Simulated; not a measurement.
Results of a calculation; reference values are marked as such.
Q: All-electron atom: Cf I in [Hg] 5f10 6p5.5 7s2 6f0.5 (fractional occupations, a model configuration). Level of theory: Dirac Kohn-Sham, exchange-only LDA, spin-unpolarised, spherical densities, point nucleus; open shells fill j = l - 1/2 first (a radial shooting solver on a logarithmic mesh with Libxc functionals). Some entries of the table are withheld. Estimate them.

| orbital | occ. | eigenvalue (Ry) | <r^2> (bohr^2) |
|---|---|---|---|
| 1s1/2 | 2 | -9948.534 | 0.0002173 |
| 2s1/2 | 2 | -1904.063 | 0.003168 |
| 2p1/2 | 2 | -1839.213 | 0.002152 |
| 2p3/2 | 4 | -1452.041 | 0.003311 |
| 3s1/2 | 2 | -490.1673 | 0.02057 |
| 3p1/2 | 2 | -460.7903 | (1) |
| 3p3/2 | 4 | -370.1007 | (2) |
| 3d3/2 | 4 | (3) | 0.01816 |
| 3d5/2 | 6 | (4) | 0.01975 |
| 4s1/2 | 2 | -129.3809 | 0.09419 |
| 4p1/2 | 2 | -115.9358 | (5) |
| 4p3/2 | 4 | -91.52819 | (6) |
| 4d3/2 | 4 | -70.56036 | 0.1168 |
| 4d5/2 | 6 | -66.18711 | 0.1249 |
| 4f5/2 | 6 | -38.53326 | 0.1143 |
| 4f7/2 | 8 | -37.33465 | 0.1180 |
| 5s1/2 | 2 | -29.63665 | 0.3885 |
| 5p1/2 | 2 | -24.16978 | 0.4161 |
| 5p3/2 | 4 | -17.93029 | 0.5346 |
| 5d3/2 | 4 | (7) | 0.6538 |
| 5d5/2 | 6 | (8) | 0.7035 |
| 6s1/2 | 2 | -4.36253 | 1.899 |
| 6p1/2 | 2 | -2.75716 | 2.390 |
| 6p3/2 | 3.5 | -1.79404 | 3.398 |
| 5f5/2 | 6 | -0.58672 | 1.723 |
| 5f7/2 | 4 | -0.46772 | 1.891 |
| 7s1/2 | 2 | -0.44364 | 15.18 |
| 6d3/2 | 0 | -0.25133 | 11.08 |
| 6d5/2 | 0 | -0.20961 | 13.12 |
| 7p1/2 | 0 | -0.20716 | 26.10 |
| 7p3/2 | 0 | -0.14404 | 37.59 |
| 6f5/2 | 0.5 | -0.00882 | 1192 |
| 6f7/2 | 0 | -0.00882 | 1192 |

A: 
(1) 3p1/2 <r^2> (bohr^2): 0.01836
(2) 3p3/2 <r^2> (bohr^2): 0.02442
(3) 3d3/2 eigenvalue (Ry): -324.9431
(4) 3d5/2 eigenvalue (Ry): -307.2678
(5) 4p1/2 <r^2> (bohr^2): 0.09323
(6) 4p3/2 <r^2> (bohr^2): 0.1195
(7) 5d3/2 eigenvalue (Ry): -10.01038
(8) 5d5/2 eigenvalue (Ry): -9.08651

Run time: the calculation behind this took 0.31 s of wall time on one thread (processor not recorded).
